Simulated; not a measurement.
Reactions of C$_{2}$H$_{6}$FNSi (`C=N[SiH2]CF`).

Computed with an electronic-structure code on PBE0-D4/def2-TZVP structures; ΔE is electronic, products minus reactants. CCSD(T)/CBS is the MP2 limit (def2-TZVPP, def2-QZVPP) plus CCSD(T) − MP2 in def2-TZVPP, frozen cores. This one scheme is used for every species, atoms too. For atomizations the MP2-based limit and the directly extrapolated one differ by several kJ/mol either way, and by 10 to 25 for some Ge, Se and Sn compounds, so smaller differences from it don't rank the levels. DFT in def2-TZVPP. Open shells (•) are unrestricted, without spin–orbit coupling. Spin–orbit coupling would lower the free atoms: a little for C, F, Si. def2 core potentials past Kr. For Br, Te outer-core shells are correlated without core-valence functions, so the limit isn't a true one: a few kJ/mol of doubt a bond, and 10 to 20 or more in all where bonds break to atoms. Scalar relativity is left out up to krypton. Each species was taken in one conformer, which may not be the lowest.

| reaction | PBE-D4 (kJ/mol) | ωB97M-V (kJ/mol) |
| --- | --- | --- |
| `C=N[SiH2]CF` → `C[Si@@H]1N[C@H]1F` | -18 | -7 |
| `C=N[SiH2]CF` → `C/C(F)=N/[SiH3]` | -91 | -87 |
| `C=N[SiH2]CF` + H₂Te → `C=N[SiH2][TeH]` + fluoromethane | -91 | -82 |
| `C=N[SiH2]CF` + silanol → `C=N[SiH2]O[SiH3]` + fluoromethane | -125 | -138 |
| `C=N[SiH2]CF` + silanol → `FC[SiH2]O[SiH3]` + `C=N` | -63 | -72 |
| `C=N[SiH2]CF` → `C[SiH](F)C=N` | -199 | -206 |
| `C=N[SiH2]CF` + `BCCBr` → `FC[SiH2]CBr` + `BCN=C` | 50 | 59 |
| `C=N[SiH2]CF` + HCl → `C=N[SiH2]Cl` + fluoromethane | -123 | -127 |
| `C=N[SiH2]CF` → 2 C• + F• + 6 H• + N• + Si• | 4114 | 4041 |
| `C=N[SiH2]CF` → `C=C(F)[SiH2]N` | -67 | -69 |

Task: Give the CCSD(T)/CBS values in the same order. (An estimate is asked.)

Result: Computed: 1, -81, -92, -142, -74, -213, 61, -129, 4022, -70 kJ/mol.

Largest T1 diagnostic: 0.013, for `C/C(F)=N/[SiH3]`.

Wall times of runs on species here (2 to 12 atoms): PBE-D4/def2-TZVPP single point (17 runs), 0.25 to 4.2 s each on 2 to 4 threads; CCSD(T)/def2-QZVPP single point (4 runs), 0.95 to 21 s each on 2 threads; MP2/def2-QZVPP single point (13 runs), 4.3 to 30 s each on 2 to 4 threads, plus one NVIDIA H100 GPU for one of the runs; PBE0-D4/def2-TZVP vibrational analysis (11 runs), 1.5 s to 2.2 min each on 2 to 4 threads. They ran on various AMD EPYC, Arm Neoverse and Intel Xeon processors (where recorded). Some hosts and some GPUs were shared, so the times are rough. The program was a development build.
